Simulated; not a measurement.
The structure below was handed to an optimiser as a first guess. Si(CH3)2, start shape: bent 150.

```xyz
9

Si     0.0000     0.0000    -0.4994
C      1.8330     0.0000    -0.0082
H      1.9185     0.0000     1.0784
H      2.3174    -0.8898    -0.4103
H      2.3174     0.8898    -0.4103
C     -1.8330     0.0000    -0.0082
H     -2.4504     0.0000    -0.9065
H     -2.0515    -0.8898     0.5822
H     -2.0515     0.8898     0.5822
```
Charge 0, spin multiplicity 1.

What does the optimisation end at, by PBE/def2-TZVP, restricted?

After 12 energy evaluations the energy has fallen by 1.92 eV and the intended bonds are there, in a shape that is bent, 99°. The end point (Cs): first-order saddle, 113i cm⁻¹. The lowest imaginary mode moves mainly H4, H5, H3. The symmetry of the start probably held the run here.
Pushed off the saddle, the structure relaxes by a further 0.016 eV and now the bonds are those of the previous point, in a shape that is bent, 98° (now against before: another conformation, C–Si–C–H torsions 35/81/163° against 0/58/124/180°). The end point (C2): minimum.

Final geometry:
Bond lengths (Å): Si1–C2 1.910, Si1–C6 1.910, C2–H3 1.102, C2–H4 1.109, C2–H5 1.099, C6–H7 1.099, C6–H8 1.102, C6–H9 1.109; angles (°): C2–Si1–C6 98.0, Si1–C2–H3 114.5, Si1–C2–H4 105.0, Si1–C2–H5 113.6, H3–C2–H4 106.3, H3–C2–H5 109.8, H4–C2–H5 106.8, Si1–C6–H7 113.6, Si1–C6–H8 114.5, Si1–C6–H9 105.0, H7–C6–H8 109.8, H7–C6–H9 106.8, H8–C6–H9 106.3.

Bonds are judged by distance (1.2 times the sum of covalent radii, 1.32 for bridging hydrogen, 1.5 where pieces are held stiffly; atoms across a flat four-ring of two O, N, S or halogen bridges, and doubly bridged s-block atoms, are not joined).
